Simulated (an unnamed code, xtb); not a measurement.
**Ligand exchange: C2H3N + C2H8Si2 → C2H4Si + C2H7NSi**

Species: C2H3N `C#CN`, singlet; C2H8Si2 `C=C[SiH2][SiH3]`, singlet; C2H4Si (ethynylsilane) `C#C[SiH3]`, singlet; C2H7NSi `C=C[SiH2]N`, singlet. The partners trade NH2 for SiH3: C–NH2 and Si–SiH3 bonds give way to C–SiH3 and Si–NH2.

Shapes, held fixed at every level: PBE0-D4/def2-TZVP. Flexible molecules stand in one conformer, not always the lowest. Programs: unnamed code, xtb 6.7.1. The zero-point and thermal change to 298 K, harmonic and unscaled (PBE0-D4/def2-TZVP), is +0.2 kJ/mol.

```
                level                    kind  ΔH(298 K) (kJ/mol)  less CCSD(T)/CBS estimate
             GFN2-xTB          semi-empirical               -92.1                      +53.0
     SPW92/def2-TZVPP                     LDA               -97.7                      +47.4
    PBE-D4/def2-TZVPP                     GGA              -104.4                      +40.7
  B3LYP-D4/def2-TZVPP           global hybrid              -129.1                      +16.0
  BHLYP-D4/def2-TZVPP           global hybrid              -138.7                       +6.4
r2SCAN0-D4/def2-TZVPP           global hybrid              -128.2                      +16.9
   wB97M-V/def2-TZVPP  range-separated hybrid              -139.7                       +5.4
        CCSD/def2-SVP   coupled cluster or CI              -119.5                      +25.6
 CCSD(T)/CBS estimate   coupled cluster or CI              -145.1                        0.0
```

The highest level, CCSD(T)/CBS estimate, gives ΔH(298 K) = -145.1 kJ/mol; the levels span -145.1 to -92.1. The column of differences is taken from that level and isn't an error. No measured value is set beside it here. The CBS estimate extrapolates MP2 from def2-TZVPP and def2-QZVPP and adds CCSD(T) − MP2 in the triple-zeta set, cores frozen. CCSD(T)/CBS estimate lies outside the range of all other levels here, so it shouldn't be taken on trust.

Timing: of the runs behind this, on various Arm Neoverse and Intel Xeon processors (where recorded): PBE0-D4/def2-TZVP vibrational analysis in the unnamed code (4 runs, 6 to 12 atoms), 15 s to 5.3 min each on 2 to 4 threads. Each time covers all that its run computed. Some hosts were shared, and the unnamed code was a development build.
